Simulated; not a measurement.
Consider the redistribution: `[CH3][InH][Cl]` + `C=C(F)[SiH](O)O` → `[CH3][In]([F])[Cl]` + `C=C[SiH](O)O`.

Computed with an electronic-structure code on PBE0-D4/def2-TZVP structures; ΔE is electronic, products minus reactants. CCSD(T)/CBS is the MP2 limit (def2-TZVPP, def2-QZVPP) plus CCSD(T) − MP2 in def2-TZVPP, frozen cores. Functionals use def2-TZVPP. B3LYP here is the variant with VWN-RPA as its local correlation; programs differ in this. Elements past krypton have def2 core potentials. For In outer-core shells are correlated without core-valence functions, which leaves a few kJ/mol of doubt a bond. One conformer a species, not always the lowest.

CCSD(T)/CBS gives -1.57 eV.

(1) Another level gave -1.43 eV. Which?
A. PBE-D4/def2-TZVPP
B. CCSD(T)/def2-TZVPP
C. B3LYP-D4/def2-TZVPP
D. MP2/def2-TZVPP

(2) What do rigid-rotor, harmonic-oscillator terms from PBE0-D4/def2-TZVP frequencies (298.15 K, 1 bar) make of the CCSD(T)/CBS value? (Best estimate.)

Largest T1 diagnostic among the species: 0.014.

Answers

(1) C. B3LYP-D4 -1.43, CCSD(T)/def2-TZVPP -1.48, PBE-D4 -1.37, MP2/def2-TZVPP -1.58 eV.

(2) The calculation gave: ΔZPE = +0.11 eV, ΔH = -1.45 eV, ΔS = 0 J/(mol·K), ΔG = -1.45 eV. Modes under 50 cm⁻¹ make the entropy rough.

Leaving LDA and LC-ωPBE aside and taking each functional with its dispersion term where it has one, the values, not all of them listed here, spread over 0.14 eV, from B2PLYP to PBE-D4. LDA lies +0.20 eV from PBE without D4. At CCSD(T), def2-SVP lies +0.08 eV from the extrapolated value and def2-TZVPP +0.09 eV.

CCSD(T)/CBS has its own doubt, a few kJ/mol and more with outer-core shells, so smaller differences from it don't rank the levels.

Wall times of runs on species here (7 to 11 atoms): LC-wPBE/def2-TZVPP single point (3 runs), 1.5 to 2.4 s each; PBE0-D4/def2-TZVPP single point (4 runs), 2.3 to 5.5 s each; CCSD(T)/def2-SVP single point (4 runs), 1.6 to 7.5 s each; MP2/def2-QZVPP single point (4 runs), 7.5 to 42 s each; PBE0-D4/def2-TZVP relaxation (4 runs), 21 to 90 s each; PBE0-D4/def2-TZVP vibrational analysis (4 runs), 69 s to 2.4 min each. They ran on 4 threads of Arm Neoverse N1 or Arm Neoverse V2 (where recorded). Some hosts were shared, and the program was a development build.
